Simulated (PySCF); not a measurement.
F₆In₂, singlet, geometry from GFN2-xTB (such geometries of metal compounds can be far from the true shape) (all electrons, no relativity). Base run: PBE0/3-21G (PySCF).

PySCF was given this input:
```python
from pyscf import gto, scf, dft

mol = gto.M(
    atom='''
In    1.74099169   -0.01457952   -0.01075357
In   -1.74099169    0.01457952    0.01075357
F     0.01100929    1.31810804   -0.00467725
F     2.57153792    0.70450355    1.59715992
F     2.53945477   -0.74730434   -1.62872896
F    -0.01100929   -1.31810804    0.00467725
F    -2.55148641   -0.69320596    1.63384055
F    -2.55950628    0.73600675   -1.60227151
''',
    basis='3-21g',
    verbose=4,
)

mf = dft.RKS(mol)
mf.xc = 'pbe0'
mf.kernel()
mf.analyze()
```

The base run was repeated with changes; each row names its change, and settings that it needs were set with it.

```tsv
change	E (Eh)	HOMO (eV)	HOMO-LUMO gap (eV)	core-seconds (rough)	outcome
base	-12029.17571	-9.68	6.66	6	converged
functional = b3lyp5	-12029.91619	-9.19	5.94	6	converged
functional = b97-1	-12029.84119	-9.27	6.18	7	converged
functional = wb97x	-12030.51854	-12.04	11.24	20	converged
functional = mn12l	…	…	…	9	converged
functional = bp86	-12031.44842	-7.66	3.82	6	converged
functional = pw6b95	-12034.88775	-9.88	6.82	10	converged
functional = x3lyp	…	…	…	7	converged
functional = blyp; dispersion = d3zero	-12030.45107	-7.44	3.66	7	converged
functional = scan	…	…	…	10	converged
functional = wb97m_v	-	-	-	-	cut at the time limit
functional = hf	-12023.18103	-14.90	15.19	3	converged
functional = camb3lyp	-12030.76698	-11.09	9.01	20	converged
```

Fill in the missing entries.


- functional = mn12l, E (Eh): -12022.17724
- functional = mn12l, HOMO (eV): -8.30
- functional = mn12l, HOMO-LUMO gap (eV): 5.22
- functional = x3lyp, E (Eh): -12030.04790
- functional = x3lyp, HOMO (eV): -9.40
- functional = x3lyp, HOMO-LUMO gap (eV): 6.11
- functional = scan, E (Eh): -12031.00169
- functional = scan, HOMO (eV): -8.08
- functional = scan, HOMO-LUMO gap (eV): 4.43

Total energies compare only within one method and basis.
